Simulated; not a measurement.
`[CH3][Y]([CH3])[CH3]`. Charge 0, multiplicity 1. Y: def2 effective core potential.

```xyz
13

C     1.2477    1.3328    1.2824
Y     0.2037    0.4038   -0.5952
C     0.9111   -1.7977   -0.9563
C    -2.1268    0.5292   -0.4205
H     1.8926    2.1953    1.0574
H     1.8856    0.5978    1.7920
H     0.5136    1.6827    2.0209
H     1.4316   -1.9522   -1.9132
H     0.0650   -2.4981   -0.9506
H     1.6050   -2.1310   -0.1726
H    -2.6033    1.1522   -1.1921
H    -2.4358    0.9491    0.5464
H    -2.5901   -0.4638   -0.4985
```

Q: What are the harmonic wavenumbers in cm⁻¹ at PBE0-D4/def2-TZVP (finite differences of forces, unscaled)? (An estimate is asked.)

A: The calculation gave: 42, 50, 52, 76, 112, 112, 335, 341, 341, 396, 414, 414, 456, 492, 492, 1141, 1141, 1145, 1416, 1422, 1422, 1426, 1426, 1428, 2985, 2986, 2988, 3058, 3058, 3060, 3072, 3075, 3076.

Q: Is this a minimum?

A: Yes, all 33 modes are real.

Q: Give the ideal-gas thermochemistry at 298.15 K and 1 bar (rigid rotor, harmonic oscillator; point group C3v, symmetry number 3).

A: Zero-point energy 259.9 kJ/mol; H(298) − E = 289.7 kJ/mol; entropy 415.7 J/(mol·K), of which translation 169.9, rotation 103.6, vibration 142.2; G(298) − E = 165.7 kJ/mol. Modes under 100 cm⁻¹ are hindered rotations or soft bends, so the harmonic entropy is rough.

Q: And at 400, 500, 600, 800 and 1000 K?

A: 
```json
{"T (K)": "400", "H − E (kJ/mol)": "305.2", "S (J/mol/K)": "460.2", "G − E (kJ/mol)": "121.1"}
{"T (K)": "500", "H − E (kJ/mol)": "322.0", "S (J/mol/K)": "497.7", "G − E (kJ/mol)": "73.1"}
{"T (K)": "600", "H − E (kJ/mol)": "340.2", "S (J/mol/K)": "531.0", "G − E (kJ/mol)": "21.7"}
{"T (K)": "800", "H − E (kJ/mol)": "380.4", "S (J/mol/K)": "588.5", "G − E (kJ/mol)": "-90.4"}
{"T (K)": "1000", "H − E (kJ/mol)": "424.6", "S (J/mol/K)": "637.8", "G − E (kJ/mol)": "-213.2"}
```

Q: Rotational constants (cm⁻¹)?

A: 0.1171, 0.117, 0.06822.

Wall times of runs on this molecule (13 atoms): PBE0-D4/def2-TZVP relaxation, 84 s; PBE0-D4/def2-TZVP vibrational analysis, 1.8 min. They ran on 4 threads of Intel Xeon 6975P-C. The hosts were shared, and the program was a development build.
